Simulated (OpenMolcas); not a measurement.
# CH2BCl2F: a line through the functionals

The species is CH2BCl2F (7 atoms), meant as a singlet with charge 0. As SMILES, `FB(Cl)CCl`. Geometry: relaxed at PBE0-D4/def2-TZVP. This is one conformer, not always the lowest.

The vertical ionisation energy (to the doublet cation) y, in eV, basis 6-31G(d); a is the functional's share of exact exchange. Programs: OpenMolcas 26.06.

```
functional     program     a  y (eV)
    r2SCAN  OpenMolcas     0   10.70
    revPBE  OpenMolcas     0   10.35
     B3LYP  OpenMolcas   0.2       ?
      PBE0  OpenMolcas  0.25   10.93
     BHLYP  OpenMolcas   0.5   11.20
```

**Question.** Fit y = c + s·a to the known rows and predict B3LYP.

**Answer.** 
1. Means of the 4 rows: a = 0.1875, y = 10.795.
2. Σ(Δa)² = 0.17188, Σ(Δa·Δy) = 0.23625, so the slope is 0.23625/0.17188 = 1.3745.
3. Intercept: 10.795 − (1.3745) × 0.1875 = 10.537. The largest residual of the fit is 0.19.
4. B3LYP: 10.537 + (1.3745) × 0.2 = 10.81 eV.

The run gave 10.83 eV, so the prediction is off by -0.02 eV, within the largest residual. The rows mix families of semi-local functionals, which the line can't see.

Time and hardware: 10 timed runs behind this (inputs of 7 atoms) took 26 to 90 s of wall time each (median 52 s), on one thread of Arm Neoverse V1 or Intel Xeon Platinum 8259CL (Skylake/Cascade Lake). Launch command of the longest: `pymolcas calc.input > calc.log`. The hosts were shared with other jobs.
